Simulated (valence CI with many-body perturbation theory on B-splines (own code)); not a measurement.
Values are calculated unless marked as measured or tabulated.
## Es L: magnetic and hyperfine properties of the levels

Method: relativistic CI+MBPT: four valence electrons over a frozen Dirac-Fock core [Kr] 4d10, a basis of 8 s, 8 p, 9 d, 9 f, 6 g, 3 h, 2 i functions for each j, with the one-electron correlation potential Σ1 (screened to all orders), the two-electron term Σ2, the three-electron term Σ3, Breit, model QED; selected single and double excitations, second order for the rest (own B-spline code, finite nucleus).

No measured spectrum was set against this ion. As an estimate, large intervals hold to a few tenths of a per cent, small ones and those within an open d or f shell to about a per cent. Core correlation moves these levels by up to 12000 cm⁻¹, and in measured spectra 5 to 20 % of such shifts remained as error; rates that hang on mixing are uncertain with them. Only levels of the ground parity were solved; by the run's estimate the other parity begins above the list, which can be wrong where configurations are misplaced.

A/g_I is the dipole constant over the nuclear g factor μ/I (μ in nuclear magnetons, uniformly magnetised nucleus), B/Q the quadrupole constant per barn. Both hold the static response of the core; the bare values leave it out. Large factors of s and p1/2 electrons are usually good to 5 to 10 %; those of open d and f shells near neutrality can be off by tens of per cent, and small factors of p3/2, d and f electrons come from cancelling terms and can be off by a factor of two or in sign, in half-filled shells by more. B is blank for J = 1/2, where it vanishes, and for nearly pure S terms. Energies count from the lowest level. Levels with J = 0 are left out.

Levels are named by their leading jj configuration (3d3/2^4 stands for four electrons in 3d with j = 3/2), which in mixed levels can hold well under half, so a name can repeat and another be missing. Letters in brackets count levels of one name in rising energy.

```
                    Level  E (cm⁻¹)      g  A/g_I (MHz)  A/g_I bare  B/Q (MHz/b)  B/Q bare
            (4f5/2^4) J=4         0  0.768        17700       17200       -13000    -11900
            (4f5/2^4) J=2     49786  0.856        16800       16700        11400     10500
  (4f5/2^3 4f7/2) J=5 [a]    144310  0.939        13500       13500        -9180     -8450
  (4f5/2^3 4f7/2) J=4 [a]    174030  0.951        14100       14300       -12600    -11500
  (4f5/2^3 4f7/2) J=1 [a]    184990  0.254        33000       30900         2640      2380
  (4f5/2^3 4f7/2) J=6 [a]    187650  0.967        13200       13400         -683      -707
      (4f5/2^3 4f7/2) J=7    196490  0.984        13000       13300         8760      7820
  (4f5/2^3 4f7/2) J=3 [a]    198790  0.956        14000       14200       -11300    -10300
  (4f5/2^3 4f7/2) J=2 [a]    202160  0.771        18400       17900        -5770     -5170
      (4f5/2^3 4f7/2) J=8    202230  0.997        12800       13200        18400     16500
  (4f5/2^3 4f7/2) J=3 [b]    208460  1.059        10500       11000        13500     12300
  (4f5/2^3 4f7/2) J=2 [b]    219320  1.313         4800        6280        -5110     -4860
  (4f5/2^3 4f7/2) J=5 [b]    238600  1.052        11100       11600         2140      1660
  (4f5/2^3 4f7/2) J=4 [b]    267860  1.118         9420       10200        18800     16900
  (4f5/2^3 4f7/2) J=1 [b]    290020  1.492        -2540        -797         4940      4450
  (4f5/2^3 4f7/2) J=4 [c]    307450  1.095        10100       10800         2510      2150
  (4f5/2^3 4f7/2) J=6 [b]    313050  1.044        11300       11800        12100     10800
(4f5/2^2 4f7/2^2) J=6 [a]    319340  1.016        11600       11900         1730      1480
  (4f5/2^3 4f7/2) J=5 [c]    332310  1.129         9830       10700        27300     24700
  (4f5/2^3 4f7/2) J=2 [c]    335420  1.276         4370        5550        12500     11400
  (4f5/2^3 4f7/2) J=3 [c]    336360  1.157         8190        9050         1930      1630
(4f5/2^2 4f7/2^2) J=7 [a]    340680  1.045        11000       11400         1820      1520
(4f5/2^2 4f7/2^2) J=8 [a]    352260  1.060        10900       11400         9470      8350
(4f5/2^2 4f7/2^2) J=4 [a]    358790  0.996        12700       13100       -12200    -11000
(4f5/2^2 4f7/2^2) J=5 [a]    363240  1.066         9920       10400        -3260     -3100
(4f5/2^2 4f7/2^2) J=2 [a]    366720  0.975        12800       13000         2480      2150
(4f5/2^2 4f7/2^2) J=3 [a]    369660  0.955        13300       13400        -9490     -8610
(4f5/2^2 4f7/2^2) J=1 [a]    379020  1.009        12500       12900        -1580     -1480
(4f5/2^2 4f7/2^2) J=2 [b]    383410  1.297         3660        4880          813       733
    (4f5/2^2 4f7/2^2) J=9    385280  1.031        11500       11900        27700     25100
(4f5/2^2 4f7/2^2) J=8 [b]    388850  1.008        12000       12300        14600     13300
(4f5/2^2 4f7/2^2) J=4 [b]    392290  1.194         6460        7340         2280      1840
(4f5/2^2 4f7/2^2) J=5 [b]    399400  1.039        11800       12300        -4270     -3870
(4f5/2^2 4f7/2^2) J=2 [c]    401890  0.728        20500       20000         1250      1290
(4f5/2^2 4f7/2^2) J=6 [b]    401920  1.032        11400       11900          388       316
(4f5/2^2 4f7/2^2) J=7 [b]    412570  1.040        11600       12100         8470      7660
(4f5/2^2 4f7/2^2) J=3 [b]    412930  1.126         8140        8770         8590      7810
(4f5/2^2 4f7/2^2) J=4 [c]    413940  1.043         9780       10000        14600     13300
```

Timing: the calculation behind this took 8.4 min of wall time on one thread of Arm Neoverse N1. The host was shared with other jobs.
